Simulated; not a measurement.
CHOS, charge +1, singlet, at a GFN2-xTB geometry; CAM-B3LYP/pcseg-1 run with an electronic-structure code.

Starting point, a job that works:

The program was given this input:
Input:
```yaml
crystal:
  periodic: [false, false, false]
  atoms:
    - {symbol: O, position_ang: [-0.34180530, 0.10102109, -1.68704513]}
    - {symbol: C, position_ang: [-0.13121664, 0.04098022, -0.58326032]}
    - {symbol: S, position_ang: [0.27585043, -0.09473859, 0.97470948]}
    - {symbol: H, position_ang: [-0.89186473, 0.46176743, 1.40057134]}
basis:
  gaussian:
    orbitals: pcseg-1.json
hamiltonian:
  xc: cam_b3lyp
total_charge: 1
```
The basis file holds pcseg-1 in the JSON format of the Basis Set Exchange.

It converges to -511.70262 Eh.

Edit:
Input:
```diff
 hamiltonian:
-  xc: cam_b3lyp
+  xc: cam_b3lp
 total_charge: 1
```

Question: What happens when this is run?

Answer: The functional is misspelt as cam_b3lp. The program stops before any SCF cycle: `Error: YAML parse error: error: line 12 column 7: hamiltonian.xc: unknown variant 'cam_b3lp', expected one of 'lda', 'lda-pw', 'pw92', 'pbe', 'pbesol', 'rpbe', 'revpbe', 'blyp', 'pbe0', 'revpbe0', 'b3lyp', 'b3lyp5', 'hse06', 'wpbeh', 'hiss', 'lc_wpbe', 'cam_b3`.

Edit:
```diff
 total_charge: 1
+magnetization: {spin_polarized: true, initial_magnetization: 1}
```

Question: What does the program do after this edit?

Answer: initial_magnetization was given the multiplicity, not the unpaired electrons. The program stops before any SCF cycle: `Error: a molecule whose nuclei and cores have a total charge of 31 cannot have a net charge of 1 together with 1 unpaired electrons`.

Edit:
```diff
 crystal:
-  periodic: [false, false, false]
+  periodic: [true, true, true]
   atoms:
```

Question: What happens when this is run?

Answer: periodic was left true beside a Gaussian basis. The program stops before any SCF cycle: `Error: YAML parse error: error: line 2 column 3: crystal: missing field 'lattice' (a structure is typed as 'lattice' and 'atoms', a molecule's as 'atoms' in Å alone, or read from a run's directory, 'checkpoint')`.

Edit:
```diff
 crystal:
-  periodic: [false, false, false]
   atoms:
```

Question: What does the program do after this edit?

Answer: periodic was left out. The program stops before any SCF cycle: `Error: YAML parse error: error: line 2 column 3: crystal: missing field 'lattice' (a structure is typed as 'lattice' and 'atoms', a molecule's as 'atoms' in Å alone, or read from a run's directory, 'checkpoint')`.
